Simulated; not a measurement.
Results of a calculation; reference values are marked as such.
Species: Am IV. Configuration: [Rn] 5f6.

Code: a radial shooting solver on a logarithmic mesh with Libxc functionals. Model: scalar-relativistic Kohn-Sham, PBE, spin-polarised, spherical densities, finite nucleus; open shells are filled with parallel spins first (spin-orbit coupling, left out, can overturn this in heavy ions); Fermi nuclear charge, rms radius 5.9048 fm.

Energy parts (hartree):
| part | energy |
|---|---|
| total | -30364.7796 |
| kinetic | 36155.0657 |
| electron-nucleus | -77182.2540 |
| Hartree | 11161.9442 |
| exchange-correlation | -499.5354 |

Orbitals (lengths in bohr, moments of r in powers of bohr):
orbital  occ.  eigenvalue (hartree)      <r>       <r^4>
1s down     1             -4609.375  0.01301   1.650e-07
1s up       1             -4609.375  0.01301   1.650e-07
2s up       1             -873.4616  0.05460  0.00002223
2s down     1             -873.4611  0.05460  0.00002222
2p up       3             -717.9856  0.05131  0.00002089
2p down     3             -717.9850  0.05131  0.00002089
3s up       1             -223.5846   0.1409   0.0007821
3s down     1             -223.5598   0.1409   0.0007820
3p up       3             -180.7356   0.1459   0.0009551
3p down     3             -180.7096   0.1459   0.0009549
3d up       5             -145.2494   0.1329   0.0007406
3d down     5             -145.2291   0.1329   0.0007404
4s up       1             -58.77067   0.3041     0.01553
4s down     1             -58.75481   0.3041     0.01553
4p up       3             -44.78208   0.3288     0.02190
4p down     3             -44.76902   0.3288     0.02189
4d up       5             -31.29662   0.3405     0.02725
4d down     5             -31.28215   0.3405     0.02721
4f up       7             -17.24047   0.3338     0.02979
4f down     7             -17.21694   0.3337     0.02968
5s up       1             -14.01748   0.6269      0.2696
5s down     1             -13.93806   0.6254      0.2668
5p up       3              -9.63189   0.7072      0.4479
5p down     3              -9.52721   0.7049      0.4426
5d up       5              -5.16761   0.8238      0.8916
5d down     5              -5.03941   0.8211      0.8843
6s up       1              -2.90001    1.365       6.141
6s down     1              -2.77477    1.378       6.423
6p up       3              -1.82712    1.669       14.24
6p down     3              -1.73334    1.698       15.38
5f up       6              -1.13622    1.231       6.586
5f down     0              -1.00658    1.266       7.920

The highest occupied level is 5f up at -30.918 eV. Summed over all electrons, <r^2> = 50.65 bohr^2, which gives a Langevin (diamagnetic) susceptibility term of -40.1 x 10^-6 cm^3/mol. For comparison, the ionisation energy in NIST's Atomic Spectra Database is 36.8 eV (semi-empirical). In exact Kohn-Sham theory the highest level is minus the ionisation energy, but local and semilocal functionals leave it too shallow, through self-interaction and a potential that decays too fast; potentials with the right tail come closer. The electron density at the nucleus is 8.752e+06 e/bohr^3 (large components only). Spin moment in Bohr magnetons: 6. The spin density at the nucleus is -18.20 e/bohr^3 (1s 0.06, 2s -2.29, 3s -18.18, 4s 17.57, 5s -72.25, 6s 56.89). The density falls to 0.001 e/bohr^3 at r = 3.47 bohr.

Timing: the calculation behind this needed 0.35 s (wall time) on one thread (processor not recorded).
